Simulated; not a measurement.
`FC(F)(F)OBCl` + `[SiH3][SiH3]` → `[SiH3][SiH2]BCl` + `OC(F)(F)F`  (formal exchange of groups at a B–O bond)

Isolated molecules relaxed with PBE0-D4/def2-TZVP; ΔE leaves out vibrations. CBS: MP2 limit from def2 TZ/QZ plus the TZ coupled-cluster correction, frozen cores. Functionals use def2-TZVPP. B3LYP here is the variant with VWN-RPA as its local correlation; programs differ in this. One conformer a species, not always the lowest.

| level | ΔE (kJ/mol) |
| --- | --- |
| B3LYP | 135.6 |
| CCSD/def2-TZVPP | 135.1 |
| HF/def2-QZVPP | 151.3 |
| CCSD/CBS(def2) | 132.0 |

Question: What does CCSD(T)/CBS give? (Best estimate.)

Answer: Computed: +130.0 kJ/mol. The listed levels differ from it by 5.6, 5.1, 21.3, 2.0 kJ/mol.

Largest T1 diagnostic among the species: 0.014.

From PBE to PBE0 (25 % exact exchange), in def2-TZVPP and without D4, ΔE moves by +4.3 kJ/mol. In def2-TZVPP, CCSD(T) changes the Hartree–Fock value by −17.0 kJ/mol (the triples alone add −2.1 kJ/mol) and MP2 changes it by −14.5 kJ/mol.

CCSD(T)/CBS has its own doubt, a few kJ/mol and more with outer-core shells, so smaller differences from it don't rank the levels.

Wall-clock times of runs on species here (6 to 10 atoms): PBE0-D4/def2-TZVPP single point (4 runs), 1.5 to 6.5 s each; PBE0-D4/def2-TZVP vibrational analysis (3 runs), 20 s to 3.2 min each. They ran on 2 threads of AMD EPYC 7R13 or Arm Neoverse V2 (where recorded). Some hosts were shared, and the program was a development build.
